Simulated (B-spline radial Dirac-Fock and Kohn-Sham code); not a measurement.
The computed values come from a radial finite-basis atomic code: ΔSCF Dirac-Fock with Breit, self-energy and vacuum polarisation, finite nucleus, configuration average. Free neutral atoms.

Q: Order these X-ray lines by photon energy, lowest first.
A. Md Lη
B. Es Lα1
C. Pt Lβ3
D. Bk Lγ1
E. Bk Lγ6
F. Po Lβ1

A: C (11236.0 eV), F (13442.7 eV), B (16012.1 eV), A (19991.6 eV), D (23411.1 eV), E (24235.3 eV).
